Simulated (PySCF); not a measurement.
The PySCF input:
```python
from pyscf import gto, scf, solvent

mol = gto.Mole()
mol.atom = '''
    Si   -0.12242664   -1.26460629    1.15725821
    I     0.18737986    0.72159309   -0.31579848
    O    -0.87744370   -2.18369910    0.04570001
    H    -1.19760994   -3.07035310    0.17010467
'''
mol.basis = 'def2-svp'
mol.ecp = {'I': 'def2-svp'}
mol.verbose = 4
mol.build()

mf = scf.RHF(mol)
mf = mf.PCM()
mf.with_solvent.method = 'IEF-PCM'
mf.with_solvent.eps = 4.7113
mf.with_solvent.vdw_scale = 1.1
mf.kernel()
```

Predict the HOMO-LUMO gap from HF/def2-SVP, IEF-PCM(chloroform) (PySCF).

10.40 eV

What total energy does HF/def2-SVP, IEF-PCM(chloroform) give?

-660.9350 Eh

Estimate the nuclear repulsion energy that HF/def2-SVP, IEF-PCM(chloroform) returns for this input.

155.5924 Eh

Give the Mulliken (on the basis functions themselves) charges in atom order at the level HF/def2-SVP, IEF-PCM(chloroform).

Si1 0.68, I2 -0.40, O3 -0.55, H4 0.26
